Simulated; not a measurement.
Reactions of CH7FSiSn, SMILES `F[CH2][SnH2][SiH3]`.

Isolated molecules relaxed with PBE0-D4/def2-TZVP; ΔE leaves out vibrations. CCSD(T)/CBS adds triple-zeta CCSD(T) − MP2 to the extrapolated MP2 energy (def2 sets, frozen cores). This one scheme is used for every species. Functionals use def2-TZVPP. Elements past krypton have def2 core potentials. For Br, Sn outer-core shells are correlated without core-valence functions, which leaves a few kJ/mol of doubt a bond. Scalar relativity is left out up to krypton. One conformer a species, not always the lowest.

```json
{"reaction": "`F[CH2][SnH2][SiH3]` + `N[SiH](F)Br` → `F[SiH](Br)N[SiH3]` + `F[CH2][SnH3]`", "CCSD(T)/CBS(def2) (kJ/mol)": "-21"}
{"reaction": "`F[CH2][SnH2][SiH3]` + `[CH3][AlH2]` → `[CH3][AlH][SnH2][SiH3]` + `CF`", "CCSD(T)/CBS(def2) (kJ/mol)": "-90"}
{"reaction": "`F[CH2][SnH2][SiH3]` + HCl → `F[CH2][SnH2][Cl]` + SiH₄", "CCSD(T)/CBS(def2) (kJ/mol)": "-65"}
{"reaction": "`F[CH2][SnH2][SiH3]` + `[NH2][AlH][OH]` → `[OH][AlH][NH][SiH3]` + `F[CH2][SnH3]`", "CCSD(T)/CBS(def2) (kJ/mol)": "-20"}
{"reaction": "`F[CH2][SnH2][SiH3]` + `CC` → `C[CH2][SnH2][SiH3]` + `CF`", "CCSD(T)/CBS(def2) (kJ/mol)": "?"}
{"reaction": "`F[CH2][SnH2][SiH3]` → `F[CH2][SnH3]` + `[SiH2]`", "CCSD(T)/CBS(def2) (kJ/mol)": "?"}
{"reaction": "`F[CH2][SnH2][SiH3]` → `FC[SiH2][SnH3]`", "CCSD(T)/CBS(def2) (kJ/mol)": "-11"}
{"reaction": "`F[CH2][SnH2][SiH3]` + HCl → `[SiH3][SnH2][CH2]Cl` + H–F", "CCSD(T)/CBS(def2) (kJ/mol)": "-46"}
```

(1) Fill in the missing values. (Estimate.)

Largest T1 diagnostic: 0.014, for `[SiH2]`.

## Answers

(1) The calculation gave: `F[CH2][SnH2][SiH3]` + `CC` → `C[CH2][SnH2][SiH3]` + `CF`: -13.2 kJ/mol; `F[CH2][SnH2][SiH3]` → `F[CH2][SnH3]` + `[SiH2]`: +268.8 kJ/mol.

Wall times of runs on species here (2 to 14 atoms): PBE0-D4/def2-TZVPP single point (18 runs), 0.15 to 4.6 s each on 2 to 4 threads, plus one NVIDIA H100 GPU for one of the runs; PBE0-D4/def2-TZVP vibrational analysis (11 runs), 0.9 s to 2.1 min each on 2 threads. They ran on various AMD EPYC, Arm Neoverse and Intel Xeon processors (where recorded). Some hosts and some GPUs were shared, and the program was a development build.
